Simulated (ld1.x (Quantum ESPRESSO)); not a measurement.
## Pseudopotential generation for tungsten: RRKJ, PBEsol, scalar-relativistic.

Input for ld1.x (Quantum ESPRESSO) 7.5:

```
&input
   title='W', zed=74., rel=1, dft='PBESOL', iswitch=3,
   config='[Xe] 4f14 5d4 6s2 6p0',
   nld=3, rlderiv=4.10, eminld=-2.0, emaxld=5.0, deld=0.02
 /
 &inputp
   pseudotype=2, tm=.false., rho0=0.02, lloc=-1, rcloc=1.10,
   nlcc=.false.,
   file_pseudopw='W.UPF', file_wfcaegen='ae.wfc', file_wfcncgen='nc.wfc', file_beta='beta', file_chi='chi'
 /
3
6S  1  0   2.00   0.00  1.15  1.15  0.0
6P  2  1   0.00   0.00  3.80  3.80  0.0
5D  3  2   4.00   0.00  1.45  1.45  0.0
 &test
   configts(1)='5d4 6s2 6p0'
 /
```

Command:

```bash
ld1.x < W.in > W.out
```

Output (shortened: banner, matrices, multipoles, cross overlaps and the repeated all-electron block are left out):

```
[... start of the log left out ...]
     s(1S/1S) =  1.000000  <r> =   0.0183  <r2> =    0.0005  r(max) =   0.0115
     s(2S/2S) =  1.000000  <r> =   0.0776  <r2> =    0.0071  r(max) =   0.0653
     s(2P/2P) =  1.000000  <r> =   0.0694  <r2> =    0.0059  r(max) =   0.0541
     s(3S/3S) =  1.000000  <r> =   0.2011  <r2> =    0.0462  r(max) =   0.1842
     s(3P/3P) =  1.000000  <r> =   0.2014  <r2> =    0.0470  r(max) =   0.1842
     s(4S/4S) =  1.000000  <r> =   0.4496  <r2> =    0.2282  r(max) =   0.4204
     s(4P/4P) =  1.000000  <r> =   0.4781  <r2> =    0.2601  r(max) =   0.4419
     s(3D/3D) =  1.000000  <r> =   0.1824  <r2> =    0.0390  r(max) =   0.1490
     s(5S/5S) =  1.000000  <r> =   1.0667  <r2> =    1.2791  r(max) =   0.9593
     s(5P/5P) =  1.000000  <r> =   1.2493  <r2> =    1.7719  r(max) =   1.0870
     s(4D/4D) =  1.000000  <r> =   0.5115  <r2> =    0.3032  r(max) =   0.4531
     s(4F/4F) =  1.000000  <r> =   0.6078  <r2> =    0.4646  r(max) =   0.4310
     s(5D/5D) =  1.000000  <r> =   2.0716  <r2> =    5.2601  r(max) =   1.4858
     s(6S/6S) =  1.000000  <r> =   3.1621  <r2> =   11.4190  r(max) =   2.6404
     s(6P/6P) =  1.000000  <r> =   4.7859  <r2> =   27.0086  r(max) =   3.7004

     ------------------------ End of All-electron run ------------------------

     --------------------- Generating NC pseudopotential ---------------------

      Generating local potential from pseudized AE potential:
      Matching radius rcloc =   1.1000

      Local pseudo, rcloc= 1.101 Estimated cut-off energy=    20.54 Ry

      Wfc   6S  rcut= 1.157  Estimated cut-off energy=       48.87 Ry
      Using 4 Bessel functions for this wfc, rho(0) = 0.020
     l=   0 Node at 0.34851811
      This function has    1 nodes for 0 < r <    1.157

 %%%%%%%%%%%%%%%%%%%%%%%%%%%%%%%%%%%%%%%%%%%%%%%%%%%%%%%%%%%%%%%%%%%%%%%%%%%%%%
     Error in routine compute_phi (1):
     phi has nodes before r_c
 %%%%%%%%%%%%%%%%%%%%%%%%%%%%%%%%%%%%%%%%%%%%%%%%%%%%%%%%%%%%%%%%%%%%%%%%%%%%%%

     stopping ...
```

The run stopped because the RRKJ expansion in Bessel functions gave a pseudo-wave with a node inside its radius.

The run took about 0.19 s on one core of a shared server CPU.
